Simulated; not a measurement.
Consider the formal exchange of groups at a B–B bond: `BB1OC1F` + `NB[SiH2]Cl` → `B[SiH](Cl)BN` + `FC1BO1`.

Gas-phase electronic energies from the program, PBE0-D4/def2-TZVP geometries. CCSD(T)/CBS is the MP2 limit (def2-TZVPP, def2-QZVPP) plus CCSD(T) − MP2 in def2-TZVPP, frozen cores. DFT in def2-TZVPP. HSE06 is defined as in plane-wave codes. One conformer a species, not always the lowest.

```tsv
level	ΔE (kcal/mol)
r2SCAN0-D4	2.4
revPBE	3.6
HSE06	2.8
SCS-MP2/def2-QZVPP	1.8
```

Problem. What does CCSD(T)/CBS give? (Estimate.)

Solution. The calculation gave: +1.4 kcal/mol. The listed levels differ from it by 1.0, 2.2, 1.4, 0.4 kcal/mol.

Problem. What do rigid-rotor, harmonic-oscillator terms from PBE0-D4/def2-TZVP frequencies (298.15 K, 1 bar) make of the CCSD(T)/CBS value? (An estimate is asked.)

Solution. The calculation gave: ΔZPE = +0.2 kcal/mol, ΔH = +1.7 kcal/mol, ΔS = -3 J/(mol·K), ΔG = +1.9 kcal/mol.

Largest T1 diagnostic among the species: 0.016.

In def2-TZVPP, CCSD(T) changes the Hartree–Fock value by −2.4 kcal/mol (the triples alone add −0.4 kcal/mol) and MP2 changes it by −2.7 kcal/mol. The D4 term adds −1.1 kcal/mol with B3LYP and −0.6 kcal/mol with PBE0; it sums over pairs of atoms, weighted by their polarisabilities, and B3LYP, whose exchange is more repulsive, gets the larger term.

B3LYP here is the variant with VWN-RPA as its local correlation; programs differ in this.

CCSD(T)/CBS has its own doubt, a few kJ/mol and more with outer-core shells, so smaller differences from it don't rank the levels.

Wall-clock times of runs on species here (6 to 11 atoms): PBE0-D4/def2-TZVPP single point (4 runs), 1.6 to 3.8 s each; MP2/def2-QZVPP single point (4 runs), 9.5 to 23 s each; PBE0-D4/def2-TZVP relaxation (4 runs), 15 to 37 s each; PBE0-D4/def2-TZVP vibrational analysis (4 runs), 50 s to 5.3 min each. They ran on 2 to 4 threads of various Arm Neoverse and Intel Xeon processors (where recorded). Some hosts were shared, so the times are rough. The program was a development build.
